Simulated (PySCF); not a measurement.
Isomers of C7H13NSi, mass 139.082 u with the commonest isotopes. Method: PBE0/pcSseg-1 in PySCF (dipole) on a GFN2-xTB geometry, gas phase. One conformer each, none proved a minimum here; rigid rotors.

**Question.** Order these by rotational constant B, largest first.
A. `[CH:1]#[C:2][CH2:3][C@H:4]([CH2:5][CH:6]=[CH2:7])[NH:8][SiH3:9]` with C2–C3–C4–C5 61°, C3–C4–C5–C6 175°, C4–C5–C6–C7 121°, C3–C4–N8–Si9 -141°
B. `[H]/[N:1]=[CH:2]/[C@@H:3]([CH:4]1[CH2:5][CH2:6]1)[C@H:7]1[CH2:8][SiH2:9]1` with N1–C2–C3–C4 119°, C2–C3–C4–C5 -75°, C2–C3–C7–C8 -51°
C. `[CH:1]#[C:2][CH2:3][C:4]([CH3:5])([CH3:6])[SiH2:7][N:8]=[CH2:9]` with C2–C3–C4–C5 -60°, C3–C4–Si7–N8 -53°, C4–Si7–N8–C9 -118°
D. `[CH2:1]=[C:2]1[CH2:3][CH2:4]/[C:5]1=[CH:6]\[CH2:7][SiH2:8][NH2:9]` with C5–C6–C7–Si8 100°, C6–C7–Si8–N9 -55°, C7–Si8–N9–H 180° and 41°

**Answer.** A (970.0 MHz), B (926.1 MHz), C (820.3 MHz), D (711.3 MHz).

**Question.** Order these by rotational constant C, largest first.
A. `[CH2:1]=[C:2]1[CH2:3][CH2:4]/[C:5]1=[CH:6]\[CH2:7][SiH2:8][NH2:9]` with C5–C6–C7–Si8 100°, C6–C7–Si8–N9 -55°, C7–Si8–N9–H 180° and 41°
B. `[CH:1]#[C:2][CH2:3][C:4]([CH3:5])([CH3:6])[SiH2:7][N:8]=[CH2:9]` with C2–C3–C4–C5 -60°, C3–C4–Si7–N8 -53°, C4–Si7–N8–C9 -118°
C. `[N:1]#[C:2][C@@H:3]([SiH3:4])[CH2:5][CH:6]1[CH2:7][CH2:8][CH2:9]1` with C2–C3–C5–C6 64°, C3–C5–C6–C7 71°, C5–C6–C7–C8 131°, C6–C7–C8–C9 -12°, C7–C8–C9–C6 12°, C5–C6–C9–C8 -132°

**Answer.** B (728.9 MHz), A (680.7 MHz), C (620.9 MHz).

**Question.** Order these by rotational constant A, largest first.
A. `[H]/[N:1]=[CH:2]/[C@@H:3]([CH:4]1[CH2:5][CH2:6]1)[C@H:7]1[CH2:8][SiH2:9]1` with N1–C2–C3–C4 119°, C2–C3–C4–C5 -75°, C2–C3–C7–C8 -51°
B. `[CH:1]#[C:2][CH2:3][C:4]([CH3:5])([CH3:6])[SiH2:7][N:8]=[CH2:9]` with C2–C3–C4–C5 -60°, C3–C4–Si7–N8 -53°, C4–Si7–N8–C9 -118°
C. `[CH:1]#[C:2][CH2:3][C@H:4]([CH2:5][CH:6]=[CH2:7])[NH:8][SiH3:9]` with C2–C3–C4–C5 61°, C3–C4–C5–C6 175°, C4–C5–C6–C7 121°, C3–C4–N8–Si9 -141°
D. `[CH2:1]=[C:2]1[CH2:3][CH2:4]/[C:5]1=[CH:6]\[CH2:7][SiH2:8][NH2:9]` with C5–C6–C7–Si8 100°, C6–C7–Si8–N9 -55°, C7–Si8–N9–H 180° and 41°

**Answer.** D (2610 MHz), B (2357 MHz), A (2161 MHz), C (1538 MHz).

```json
{"SMILES": "C=C1CC/C1=C\\C[SiH2]N", "point group": "C1", "Ia (u·Å²)": "193.65", "Ib (u·Å²)": "710.45", "Ic (u·Å²)": "742.47", "κ": "-0.97", "μa (D)": "0.04", "μb (D)": "0.32", "μc (D)": "0.59"}
{"SMILES": "C#CCC(C)(C)[SiH2]N=C", "point group": "C1", "Ia (u·Å²)": "214.45", "Ib (u·Å²)": "616.10", "Ic (u·Å²)": "693.32", "κ": "-0.89", "μa (D)": "1.44", "μb (D)": "0.22", "μc (D)": "1.13"}
{"SMILES": "[H]/N=C/[C@@H](C1CC1)[C@H]1C[SiH2]1", "point group": "C1", "Ia (u·Å²)": "233.90", "Ib (u·Å²)": "545.68", "Ic (u·Å²)": "700.90", "κ": "-0.72", "μa (D)": "0.30", "μb (D)": "0.74", "μc (D)": "1.46"}
{"SMILES": "N#C[C@@H]([SiH3])CC1CCC1", "point group": "C1", "Ia (u·Å²)": "211.31", "Ib (u·Å²)": "708.65", "Ic (u·Å²)": "814.01", "κ": "-0.90", "μa (D)": "1.32", "μb (D)": "3.67", "μc (D)": "0.45"}
{"SMILES": "C#CC[C@H](CC=C)N[SiH3]", "point group": "C1", "Ia (u·Å²)": "328.61", "Ib (u·Å²)": "521.00", "Ic (u·Å²)": "705.57", "κ": "-0.38", "μa (D)": "0.29", "μb (D)": "0.61", "μc (D)": "0.24"}
```

Time and hardware: 5 timed runs behind this (PBE0/pcSseg-1 NMR shielding; inputs of 22 atoms) took 90 s to 2.6 min of wall time each (median 2.1 min), on one thread of Arm Neoverse N1 or Intel Xeon at 2.5 GHz. The hosts were shared with other jobs, which can slow a run.
